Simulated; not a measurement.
The numbers below are computed, except where a source is named.
Coulomb parameter of the 5f shell of neutral plutonium in the model configuration [Rn] 5f4.5 7s2 7p1.5, as a second difference U = [E(n + 0.5) + E(n - 0.5) - 2 E(n)] / (0.5)^2 with all orbitals relaxed. "Bare": the charge of the atom changes with n. "Screened": the 7p shell takes up the change at fixed total charge, which measures U(5f,5f) + U(7p,7p) - 2 U(5f,7p). Level of theory: scalar-relativistic Kohn-Sham, PBE, spin-unpolarised, spherical densities, finite nucleus; Fermi nuclear charge, rms radius 5.8948 fm (a radial shooting solver on a logarithmic mesh with Libxc functionals). Estimate both.

Answer. U(bare) = 10.955 eV, U(screened by 7p) = 5.490 eV, against the Slater integral F0(5f,5f) = 19.362 eV with frozen orbitals. The step up makes a negative ion, whose loosely bound charge lowers the bare value.

Timing: 5 timed runs behind this took 0.13 to 0.16 s of wall time each (median 0.14 s), on one thread (processor not recorded).
